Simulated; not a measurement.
The numbers below are computed, except where a source is named.
Species: Lu. Configuration: [Xe] 4f14 5d1 6s1 5f1 (not the ground configuration).

Code: a radial shooting solver on a logarithmic mesh with Libxc functionals. Model: scalar-relativistic Kohn-Sham, SOGGA, spin-polarised, spherical densities, finite nucleus; open shells are filled with parallel spins first (spin-orbit coupling, left out, can overturn this in heavy ions); Fermi nuclear charge, rms radius 5.37 fm.

Energy parts (eV):
| part | energy |
|---|---|
| total | -396095.95 |
| kinetic | 432654.15 |
| electron-nucleus | -975792.05 |
| Hartree | 155069.58 |
| exchange-correlation | -8027.63 |

Orbitals (lengths in bohr, moments of r in powers of bohr; <r^-3> diverges for s and p1/2; r(max) is where P^2 peaks):
orbital,occ.,eigenvalue (eV),<r^-3>,<r^2>,<1/r>,r(max)
1s up,1,-63205.87,-,0.0005125,82.16,0.01214
1s down,1,-63205.86,-,0.0005125,82.16,0.01214
2s up,1,-10763.94,-,0.007924,19.17,0.06933
2s down,1,-10763.91,-,0.007924,19.17,0.06933
2p up,3,-9473.211,16850,0.006496,17.55,0.05661
2p down,3,-9473.187,16850,0.006496,17.55,0.05661
3s down,1,-2442.774,-,0.05172,7.088,0.1958
3s up,1,-2442.772,-,0.05172,7.088,0.1958
3p down,3,-2055.277,3696,0.05228,6.587,0.1932
3p up,3,-2055.276,3696,0.05228,6.587,0.1932
3d up,5,-1589.258,483.4,0.04345,6.236,0.1574
3d down,5,-1589.248,483.3,0.04345,6.236,0.1574
4s up,1,-489.7976,-,0.2581,3.000,0.4462
4s down,1,-489.7931,-,0.2581,3.000,0.4462
4p up,3,-362.5943,843.5,0.2937,2.734,0.4672
4p down,3,-362.5886,843.5,0.2937,2.734,0.4672
4d up,5,-196.5262,93.15,0.3483,2.420,0.4809
4d down,5,-196.5114,93.16,0.3482,2.420,0.4809
5s up,1,-65.9835,-,1.551,1.132,1.044
5s down,1,-65.6296,-,1.540,1.136,1.042
5p up,3,-36.7151,105.4,2.228,0.9343,1.197
5p down,3,-36.1354,107.3,2.189,0.9416,1.194
4f up,7,-14.4371,13.85,0.7062,1.824,0.4685
4f down,7,-14.3282,13.93,0.6883,1.831,0.4684
6s up,1,-8.9027,-,12.36,0.3789,2.905
6s down,0,-7.1230,-,12.25,0.3824,2.882
5d up,1,-6.4997,3.708,7.546,0.5233,1.815
5d down,0,-5.1182,4.121,6.999,0.5442,1.754
5f up,1,-0.4501,0.0009167,298.3,0.06710,16.51

The highest occupied level is 5f up at -0.450 eV. The configuration is held as typed, so some empty levels lie below it. Summed over all electrons, <r^2> = 351.0 bohr^2, which gives a Langevin (diamagnetic) susceptibility term of -278 x 10^-6 cm^3/mol. Spin moment in Bohr magnetons: 3. The electron density at the nucleus is 1.175e+06 e/bohr^3 (large components only). The density falls to 0.001 e/bohr^3 at r = 4.43 bohr. The spin density at the nucleus is 55.77 e/bohr^3 (1s 0.20, 2s -0.08, 3s 0.15, 4s 0.06, 5s -4.23, 6s 59.66).

Time and hardware: the run behind this needed 0.51 s of wall time on one thread (processor not recorded).
